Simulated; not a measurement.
Gas-phase electronic energies from the program, PBE0-D4/def2-TZVP geometries. CCSD(T)/CBS adds triple-zeta CCSD(T) − MP2 to the extrapolated MP2 energy (def2 sets, frozen cores). This one scheme is used for every species. DFT in def2-TZVPP. B3LYP here is the variant with VWN-RPA as its local correlation; programs differ in this. HSE06 is defined as in plane-wave codes. def2 core potentials past Kr. For Te outer-core shells are correlated without core-valence functions, which leaves a few kJ/mol of doubt a bond. Each species was taken in one conformer, which may not be the lowest.

Reaction (substitution at a C–C bond): `C=CC[TeH]` + CH₃NH₂ → `CNC[TeH]` + `C=C`

```tsv
level	ΔE (kcal/mol)	difference from CCSD(T)/CBS
PBE-D4	9.4	0.1
revPBE-D4	9.2	-0.1
BLYP-D4	8.8	-0.5
r2SCAN-D4	9.6	0.3
B97M-V	9.7	0.4
B3LYP-D4	9.1	-0.2
r2SCANh-D4	9.6	0.3
r2SCAN0-D4	9.7	0.4
HSE06-D4	9.7	0.4
CAM-B3LYP-D4	8.6	-0.7
ωB97X-V	8.5	-0.8
ωB97M-V	8.8	-0.5
B2PLYP	9.2	-0.1
PBE-QIDH	9.7	0.4
PBE	9.4	0.1
revPBE	9.6	0.3
BLYP	8.9	-0.4
r2SCAN	9.6	0.3
PBE0	9.6	0.3
B3LYP	9.0	-0.3
r2SCANh	9.6	0.3
r2SCAN0	9.7	0.4
HSE06	9.6	0.3
BHLYP	9.0	-0.3
CAM-B3LYP	8.6	-0.7
LC-ωPBE	9.2	-0.1
RPA@PBE/def2-TZVPP	8.4	-0.9
HF/def2-SVP	7.5	-1.8
MP2/def2-SVP	8.8	-0.5
CCSD/def2-SVP	7.6	-1.7
CCSD(T)/def2-SVP	7.6	-1.7
HF/def2-TZVPP	8.6	-0.7
MP2/def2-TZVPP	10.0	0.7
SCS-MP2/def2-TZVPP	9.4	0.1
CCSD/def2-TZVPP	9.0	-0.3
MP2/def2-QZVPP	10.2	0.9
SCS-MP2/def2-QZVPP	9.6	0.3
HF/CBS(def2)	8.6	-0.7
MP2/CBS(def2)	10.2	0.9
CCSD/CBS(def2)	9.2	-0.1
CCSD(T)/CBS	9.3	0
```

Problem. What do rigid-rotor, harmonic-oscillator terms from PBE0-D4/def2-TZVP frequencies (298.15 K, 1 bar) make of the CCSD(T)/CBS value? (Best estimate.)

Solution. The program gave: ΔZPE = -0.4 kcal/mol, ΔH = +8.9 kcal/mol, ΔS = -15 J/(mol·K), ΔG = +9.9 kcal/mol.

Largest T1 diagnostic among the species: 0.011.

At CCSD(T), def2-SVP lies −1.7 kcal/mol from the extrapolated value and def2-TZVPP −0.3 kcal/mol. Leaving LDA and LC-ωPBE aside and taking each functional with its dispersion term where it has one, the values spread over 1.2 kcal/mol, from ωB97X-V to B97M-V.

CCSD(T)/CBS has its own doubt, a few kJ/mol and more with outer-core shells, so smaller differences from it don't rank the levels.

Wall-clock times of runs on species here (6 to 11 atoms): revPBE-D4/def2-TZVPP single point (4 runs), 0.45 to 2 s each on 2 to 4 threads; LC-wPBE/def2-TZVPP single point (2 runs), 0.65 to 2.6 s each on 2 to 4 threads; CCSD(T)/def2-SVP single point (4 runs), 0.35 to 7 s each on 2 to 4 threads; r2SCAN-D4/def2-TZVPP single point (4 runs), 1.1 to 4.9 s each on 2 to 4 threads; CCSD(T)/def2-QZVPP single point, 7 s on one NVIDIA H100 GPU, with 2 threads; PBE0-D4/def2-TZVP vibrational analysis (4 runs), 12 s to 2.3 min each on 2 to 4 threads. The processor was AMD EPYC 7R13 (where recorded). Some hosts and some GPUs were shared, and the program was a development build.
